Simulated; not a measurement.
Nb29+, configuration [He] 2s1.75 2p6 3s2 3d0.25 (fractional occupations, a model configuration). Calculated with a radial shooting solver on a logarithmic mesh with Libxc functionals: Dirac Kohn-Sham, PW91, spin-unpolarised, spherical densities, point nucleus; open shells are shared between the two j in proportion to 2j + 1.

Spin-orbit splittings of the eigenvalues, e(l+1/2) - e(l-1/2), with zeta = 2 splitting/(2l+1) and mean radii in bohr:

2p: occ. 6; splitting (eV) 99.75; zeta (eV) 66.50; <r> j=l-1/2 0.1318; <r> j=l+1/2 0.1360
3d: occ. 0.25; splitting (eV) 5.652; zeta (eV) 2.261; <r> j=l-1/2 0.3231; <r> j=l+1/2 0.3250

Time and hardware: the run behind this took 0.07 s of wall time on one thread (processor not recorded).
